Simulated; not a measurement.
Species: Fr46+. Configuration: [Kr] 4d5. Method: scalar-relativistic Kohn-Sham, PBEsol, spin-polarised, spherical densities, finite nucleus; open shells are filled with parallel spins first (spin-orbit coupling, left out, can overturn this in heavy ions); Fermi nuclear charge, rms radius 5.6951 fm; computed with a radial shooting solver on a logarithmic mesh with Libxc functionals.

Radial electron density D(r) = 4 pi r^2 rho(r):

r (bohr),D(r) (e/bohr),spin D(r)
0.001237,22.05,-0.000525
0.001598,30.75,-0.000725
0.002064,42.08,-0.000978
0.002645,55.73,-0.00127
0.003417,72.22,-0.00161
0.004413,90.00,-0.00193
0.005656,106.2,-0.00213
0.007306,118.7,-0.00202
0.009437,123.7,-0.000936
0.01219,120.0,0.00345
0.01562,112.4,0.0185
0.02018,110.0,0.0710
0.02607,123.0,0.236
0.0334,148.2,0.673
0.04315,166.9,1.73
0.05574,157.6,3.76
0.072,133.1,6.49
0.09226,132.5,8.03
0.1192,151.8,5.72
0.154,132.7,0.760
0.1973,79.40,1.79
0.2548,57.63,12.8
0.3292,58.08,19.7
0.4252,32.52,12.3
0.5449,7.797,3.28
0.7039,0.6206,0.303
0.9093,0.01335,0.00772

D(r) has 4 maxima, at r = 0.00959, 0.0453, 0.125, 0.301 bohr, and minima at 0.0188, 0.0818, 0.253 bohr, inside which lie 1.85, 10.93, 29.34 electrons.

The run behind this took 0.2 s of wall time on one thread (processor not recorded).
